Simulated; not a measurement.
Reactions of `C[Si]1(C)CO1`.

Program: an electronic-structure code. Geometries: PBE0-D4/def2-TZVP. ΔE: electronic, gas phase. CCSD(T)/CBS adds triple-zeta CCSD(T) − MP2 to the extrapolated MP2 energy (def2 sets, frozen cores). This one scheme is used for every species, atoms too. For atomizations the MP2-based limit and the directly extrapolated one differ by several kJ/mol either way, and by 10 to 25 for some Ge, Se and Sn compounds, so smaller differences from it don't rank the levels. Functionals use def2-TZVPP. Open shells (•) are unrestricted, without spin–orbit coupling. Spin–orbit coupling would lower the free atoms: a little for C, O, Si. For Br, Ga, Se outer-core shells are correlated without core-valence functions, so the limit isn't a true one: a few kJ/mol of doubt a bond, and 10 to 20 or more in all where bonds break to atoms. Scalar relativity is left out up to krypton. One conformer a species, not always the lowest.

```tsv
reaction	CCSD(T)/CBS(def2) (kJ/mol)
`C[Si]1(C)CO1` + H₂ → `C[SiH]1CO1` + CH₄	-17
`C[Si]1(C)CO1` + `O=CN[SiH3]` → `CN([SiH3])C=O` + `C[SiH]1CO1`	82
`C[Si]1(C)CO1` + HBr → `C[Si]1(Br)CO1` + CH₄	-104
`C[Si]1(C)CO1` + `O=C=[N][GaH][Cl]` → `[CH3][Ga]([Cl])[N]=C=O` + `C[SiH]1CO1`	?
`C[Si]1(C)CO1` → `CC(C)O[SiH]`	69
`C[Si]1(C)CO1` + H₂Se → `C[Si]1([SeH])CO1` + CH₄	-74
`C[Si]1(C)CO1` + H₂S → `C[Si]1(S)CO1` + CH₄	-70
`C[Si]1(C)CO1` + NH₃ → `C[Si]1(N)CO1` + CH₄	-68
`C[Si]1(C)CO1` → 3 C• + 8 H• + O• + Si•	?
`C[Si]1(C)CO1` → `C[SiH]1CO1` + `[CH2]` (triplet)	?
```

Problem. Fill in the missing values. (Best estimate.)

Solution. The program gave: `C[Si]1(C)CO1` + `O=C=[N][GaH][Cl]` → `[CH3][Ga]([Cl])[N]=C=O` + `C[SiH]1CO1`: +2.5 kJ/mol; `C[Si]1(C)CO1` → 3 C• + 8 H• + O• + Si•: +5021.6 kJ/mol; `C[Si]1(C)CO1` → `C[SiH]1CO1` + `[CH2]` (triplet): +486.3 kJ/mol.

Largest T1 diagnostic: 0.015, for `O=CN[SiH3]`.

Wall-clock times of runs on species here (2 to 13 atoms): PBE0-D4/def2-TZVPP single point (18 runs), 0.05 to 16 s each; PBE0-D4/def2-TZVP relaxation (18 runs), 0.15 s to 2.5 min each; CCSD(T)/def2-TZVPP single point (18 runs), 0.1 s to 7 min each; PBE0-D4/def2-TZVP vibrational analysis (16 runs), 0.15 s to 5.2 min each. They ran on 2 to 4 threads of various AMD EPYC, Arm Neoverse and Intel Xeon processors (where recorded). Some hosts were shared, and the program was a development build.
